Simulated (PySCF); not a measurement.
Task: What does the GFN2-xTB structure of `CC(C)C(C)(C)[S-]` look like in three dimensions? (Charge -1.)

Result: 
Z-matrix in Å and degrees, rows numbered from 1:
```
C 
C   1  1.5271
C   2  1.5309  1  109.64
C   2  1.5482  1  111.36  3   128.18
C   4  1.5301  2  112.63  1   -60.63
C   4  1.5324  2  110.25  1   177.73
S   4  1.8256  2  108.32  1    59.79
H   1  1.0891  2  107.97  3  -172.36
H   1  1.0912  2  110.91  3    68.05
H   1  1.0897  2  111.15  3   -52.63
H   2  1.0981  1  107.23  3  -116.99
H   3  1.0915  2  109.69  1   -54.01
H   3  1.0890  2  110.86  1    65.21
H   3  1.0880  2  111.47  1  -173.61
H   5  1.0947  4  112.16  2   -60.31
H   5  1.0875  4  110.47  2    61.80
H   5  1.0894  4  108.78  2   179.74
H   6  1.0891  4  108.98  2  -168.44
H   6  1.0946  4  112.29  2    71.42
H   6  1.0895  4  110.05  2   -50.35
```

The 5 C–C bonds span 1.527 Å (C1–C2, drawn single) to 1.548 Å (C2–C4, drawn single), a spread of 0.021 Å. Of the pairs four or more bonds apart, S7···H8 is among the closest relative to their van der Waals radii: 2.52 Å, 84 % of the sum of Bondi's values.

Structure optimised with GFN2-xTB, isolated species.

Point group: C1 (no symmetry element, even within 0.4 Å). GFN2-xTB frequencies: not computed here. Torsions: C1–C2–C4–C5 -61°.

One conformer stands for the species.

Run time: the PBE0/pcSseg-1 NMR shielding run behind this (20 atoms in its input) took 41 s of wall time on one thread of Arm Neoverse V1, with a peak memory of 0.86 GiB. The host was shared with other jobs, which can slow a run.
